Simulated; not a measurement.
Start from `[CH3][GeH]([SiH3])[PH2]` and change one atom or group to get `[CH3][GeH]([SiH3])[SH]`.

PBE0-D4/def2-TZVP geometries, multiplicity 1. Each molecule was computed in one conformer, which needn't be the lowest.

Scalar relativity is left out up to krypton.

| property | `[CH3][GeH]([SiH3])[PH2]` |
| --- | --- |
| LUMO energy (PBE/def2-TZVPP) / eV | -0.96 |
| size of the dipole moment (ωB97M-V/def2-TZVPP) / D | 0.85 |
| HOMO–LUMO gap (B3LYP/def2-TZVPP) / eV | 6.54 |
| HOMO energy (ωB97M-V/def2-TZVPP) / eV | -9.09 |
| LUMO energy (PBE0/def2-TZVPP) / eV | -0.15 |
| LUMO energy (B3LYP/def2-TZVPP) / eV | -0.36 |

(1) Give the same properties after the change, and the shifts. (An estimate is asked.)

Results:

(1) The program gave:
```
                                          property  `[CH3][GeH]([SiH3])[SH]`  shift
                 LUMO energy (PBE/def2-TZVPP) / eV                     -1.09  -0.13
size of the dipole moment (ωB97M-V/def2-TZVPP) / D                      1.43   0.58
             HOMO–LUMO gap (B3LYP/def2-TZVPP) / eV                      6.30  -0.24
             HOMO energy (ωB97M-V/def2-TZVPP) / eV                     -9.11  -0.02
                LUMO energy (PBE0/def2-TZVPP) / eV                     -0.25  -0.10
               LUMO energy (B3LYP/def2-TZVPP) / eV                     -0.46  -0.10
```

With PBE0 the HOMO rises by 0.11 eV and the LUMO falls by 0.10 eV, so the gap narrows by about 0.21 eV. PBE moves the HOMO by 0.26 eV and ωB97M-V by -0.02 eV. Dipoles are sizes alone; their direction can turn.

B3LYP here is the variant with VWN-RPA as its local correlation; programs differ in this.

Positive LUMOs are unbound, so they and the gaps depend on the basis.

Wall-clock times of runs on species here (12 to 13 atoms): PBE0-D4/def2-TZVPP single point (2 runs), 3.9 to 4.7 s each; wB97M-V/def2-TZVPP single point (2 runs), 13 to 16 s each; PBE0-D4/def2-TZVP relaxation (2 runs), 35 to 48 s each. They ran on 4 threads of AMD EPYC 7R43 or Arm Neoverse V2. The hosts were shared, and the program was a development build.
